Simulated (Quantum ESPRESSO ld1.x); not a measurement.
The numbers below are computed, except where a source is named.
Task: The mean radii <r> (bohr) of the occupied orbitals of an atom or ion are listed with their occupations. Level of theory: Dirac Kohn-Sham, LDA (Slater exchange, VWN5 correlation), spin-unpolarised, spherical densities, point nucleus (ld1.x of Quantum ESPRESSO 7.5).

| orbital | occ. | <r> |
|---|---|---|
| 1s1/2 | 2 | 0.01409 |
| 2s1/2 | 2 | 0.05845 |
| 2p1/2 | 2 | 0.04747 |
| 2p3/2 | 4 | 0.05743 |
| 3s1/2 | 2 | 0.1521 |
| 3p1/2 | 2 | 0.1431 |
| 3p3/2 | 4 | 0.1611 |
| 3d3/2 | 4 | 0.1390 |
| 3d5/2 | 6 | 0.1444 |
| 4s1/2 | 2 | 0.3317 |
| 4p1/2 | 2 | 0.3304 |
| 4p3/2 | 4 | 0.3667 |
| 4d3/2 | 4 | 0.3645 |
| 4d5/2 | 6 | 0.3755 |
| 4f5/2 | 6 | 0.3677 |
| 4f7/2 | 8 | 0.3732 |
| 5s1/2 | 2 | 0.6976 |
| 5p1/2 | 2 | 0.7282 |
| 5p3/2 | 4 | 0.8079 |
| 5d3/2 | 4 | 0.9138 |
| 5d5/2 | 6 | 0.9424 |
| 6s1/2 | 2 | 1.531 |
| 6p1/2 | 2 | 1.708 |
| 6p3/2 | 4 | 1.928 |
| 7s1/2 | 2 | 3.701 |
| 6d3/2 | 0.4 | 2.790 |
| 6d5/2 | 0.6 | 2.904 |

Name the element and its charge. Open shells, if any, are shared by 2j + 1.

Result: Z = 90, thorium, charge +1: Th+ in [Rn] 6d1 7s2. The 1s radius gives Z: for a bare nucleus <r> = (2 gamma + 1)/(2Z) with gamma = sqrt(1 - (Z/c)^2), 0.01393 bohr for Z = 90, and screening makes it slightly larger (0.01409 here). The occupations add up to 89, and the charge is Z minus that.

Timing: the run behind this took 0.95 s (wall time) on one thread of Intel Xeon at 2.6 GHz. The host was shared, so the time is rough.
